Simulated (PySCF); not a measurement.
Species: C4H11Si3 (doublet state).
Cartesian coordinates in Å at the GFN2-xTB level; atoms count from 1:
```
atom  x, y, z in Å
C1     3.756   -0.915    0.050
C2     2.530   -0.241   -0.318
C3     1.510    0.320   -0.630
Si4   -0.068    1.161   -1.077
C5    -1.485    0.477    0.006
Si6   -3.130    1.368   -0.316
Si7   -1.728   -1.402   -0.167
H8     3.597   -1.512    0.948
H9     4.078   -1.571   -0.759
H10    4.540   -0.183    0.245
H11   -0.354    0.916   -2.497
H12    0.089    2.603   -0.830
H13   -1.207    0.669    1.047
H14   -3.120    2.777    0.085
H15   -3.600    1.225   -1.693
H16   -2.750   -1.838    0.791
H17   -0.483   -2.131    0.096
H18   -2.182   -1.719   -1.524
```

The hyperfine couplings belong to this conformer and change with its torsions.

Identity: `CC#C[SiH2][C@@H]([SiH2])[SiH3]` [radical].

Theory: UKS B3LYP, pcH-1 on C H Si, non-relativistic, mean-field spin-orbit, GIAO (PySCF). One conformer (not necessarily the lowest) at the GFN2-xTB geometry, without solvent, vibrations or thermal averaging. A GFN2-xTB geometry isn't a minimum of the functional, and hyperfine couplings can be far from their values at a DFT geometry, by a factor of two or more for some ions and for spin on atoms past the first row. No stability test was run, so a lower SCF solution isn't excluded.

**Question.** Break the g tensor into its mass correction, gauge correction and orbital-Zeeman/spin–orbit terms.

**Answer.** 
| Δg (ppm) | 1 | 2 | 3 |
| --- | --- | --- | --- |
| relativistic mass correction | -133 | -133 | -133 |
| gauge correction | 20 | 53 | 62 |
| orbital Zeeman/spin–orbit | -108 | 1587 | 2095 |
| total | -220 | 1507 | 2024 |

So g = 2.00210, 2.00383, 2.00434 and g_iso = 2.00342; the tensor is rhombic: the two nearest values differ by 23 % of g3 − g1. 

**Question.** At 33.954 GHz, how far is the centre of the isotropic spectrum from where a free electron (g = 2.002319) resonates?

**Answer.** B = hν/(g μB) with μB/h = 13.99624 MHz/mT gives 1211.56 mT for the free electron and 1210.90 mT at g_iso, 0.67 mT lower.

**Question.** Average each term over the three axes. Which is largest in size?

**Answer.** The orbital-Zeeman/spin–orbit term 1191, the mass correction -133 and the gauge correction 45 ppm, for a total of 1104 ppm. The orbital-Zeeman/spin–orbit term is the largest in size. The mass correction is the same along every axis, so the anisotropy comes from the other two: their spans along these axes are 41 (gauge) and 2204 ppm (orbital Zeeman/spin–orbit).

**Question.** In a frozen sample, at which fields do the three g values resonate at 9.5, 34, 94 and 263 GHz (hyperfine left aside), and which band first spreads them over more than twice a line width of 1.0 mT?

**Answer.** 
```tsv
band	GHz	B(g3) mT	B(g2) mT	B(g1) mT	spread mT
X	9.5	338.64	338.73	339.02	0.38
Q	34.0	1211.98	1212.29	1213.34	1.36
W	94.0	3350.77	3351.63	3354.52	3.76
J	263.0	9375.02	9377.44	9385.53	10.51
```

The spread grows in proportion to the frequency. W band is the first where it exceeds 2.0 mT.

The largest Mulliken spin population is on Si6 (+0.97). The angles at Si6 add up to 337.4°, so it is pyramidal.

The HOMO–LUMO gaps are 5.31 eV among the α and 4.86 eV among the β orbitals.

The PySCF run behind this (18 atoms in its input) took 2 min on one thread of Arm Neoverse V2, with a peak memory of 1.1 GiB. The host was shared, so the time is rough.
